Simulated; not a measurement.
Results of a calculation; reference values are marked as such.
Ionisation of the radium ion Ra2+, [Rn], to [Hg] 6p5 as the strength of local exchange is varied. Code: a radial shooting solver on a logarithmic mesh with Libxc functionals. Model: scalar-relativistic Kohn-Sham, Slater X-alpha exchange (alpha = 2/3 is LDA exchange), no correlation, spin-polarised, spherical densities, finite nucleus; Fermi nuclear charge, rms radius 5.7211 fm.

[
 {"alpha": "0.598", "E(Ra2+) (hartree)": "-24897.5194", "exchange (hartree)": "-370.6156", "IE (eV)": "31.331", "-e of the level emptied (eV)": "26.441 (6p)", "<r> of it (bohr)": "2.093"},
 {"alpha": "0.615", "E(Ra2+) (hartree)": "-24908.1331", "exchange (hartree)": "-381.3124", "IE (eV)": "31.584", "-e of the level emptied (eV)": "26.690 (6p)", "<r> of it (bohr)": "2.087"},
 {"alpha": "0.667", "E(Ra2+) (hartree)": "-24940.6263", "exchange (hartree)": "-414.0874", "IE (eV)": "32.366", "-e of the level emptied (eV)": "27.457 (6p)", "<r> of it (bohr)": "2.071"},
 {"alpha": "0.695", "E(Ra2+) (hartree)": "-24958.1400", "exchange (hartree)": "-431.7699", "IE (eV)": "32.791", "-e of the level emptied (eV)": "27.874 (6p)", "<r> of it (bohr)": "2.062"},
 {"alpha": "0.912", "E(Ra2+) (hartree)": "-25094.2843", "exchange (hartree)": "-569.6263", "IE (eV)": "36.174", "-e of the level emptied (eV)": "31.208 (6p)", "<r> of it (bohr)": "1.997"},
 {"alpha": "1.037", "E(Ra2+) (hartree)": "-25173.0403", "exchange (hartree)": "-649.6934", "IE (eV)": "38.196", "-e of the level emptied (eV)": "33.208 (6p)", "<r> of it (bohr)": "1.962"}
]

NIST Atomic Spectra Database: 31 +/- 1.6 eV (theoretical). The central value is not met in this range of alpha. Open shells are spherical and high-spin; term and fine-structure splittings are not resolved. Spin-orbit splitting is averaged out at the scalar-relativistic level.

Beside tabulated values, note that scalar-relativistic runs lack spin-orbit coupling.

Run times: 12 timed runs behind this needed 0.34 to 0.38 s of wall time each (median 0.37 s), on one thread (processor not recorded).
